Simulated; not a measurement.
Polarisabilities and homonuclear dispersion coefficients (atomic units). Method: scalar-relativistic Kohn-Sham, LB94 model potential, spin-unpolarised, spherical densities, finite nucleus; Fermi nuclear charge, rms radius of each element as measured or else 0.836 A^(1/3) + 0.57 fm; computed with a radial shooting solver on a logarithmic mesh with Libxc functionals. Response by self-consistent Sternheimer equations with the Hartree and adiabatic LDA kernel, the relativistic mass of each level held fixed and spin-orbit coupling left out. "Uncoupled" leaves out the induced potential. Quadrupole and octupole values are given only where no p, d or f shell is open.

| species | configuration | alpha1 (bohr^3) | alpha1, uncoupled | alpha2 (bohr^5) | alpha3 (bohr^7) | C6 | C8 | recommended alpha1 |
|---|---|---|---|---|---|---|---|---|
| Br | [Ar] 3d10 4s2 4p5 | 20.38 | 31.20 | - | - | 161.1 | - | 21 +/- 1 |
| Br+ | [Ar] 3d10 4s2 4p4 | 12.15 | 18.82 | - | - | 74.39 | - | - |
| Br2+ | [Ar] 3d10 4s2 4p3 | 8.043 | 12.66 | - | - | 38.42 | - | - |
| Br3+ | [Ar] 3d10 4s2 4p2 | 5.675 | 9.104 | - | - | 21.06 | - | - |
| Br4+ | [Ar] 3d10 4s2 4p1 | 4.196 | 6.855 | - | - | 11.96 | - | - |
| Br5+ | [Ar] 3d10 4s2 | 3.243 | 5.343 | 4.252 | 10.41 | 6.983 | 59.38 | - |
| Br6+ | [Ar] 3d10 4s1 | 1.887 | 2.530 | 1.856 | 3.883 | 2.605 | 16.99 | - |

Recommended values: Schwerdtfeger and Nagle, table of static dipole polarisabilities (2023 update), measured or computed.

Beside tabulated values, note that spin-unpolarised runs miss the spin-polarisation part of the exchange energy of open shells.

Timing: 7 timed runs behind this took 0.71 to 0.9 s of wall time each (median 0.84 s), on one thread (processor not recorded).
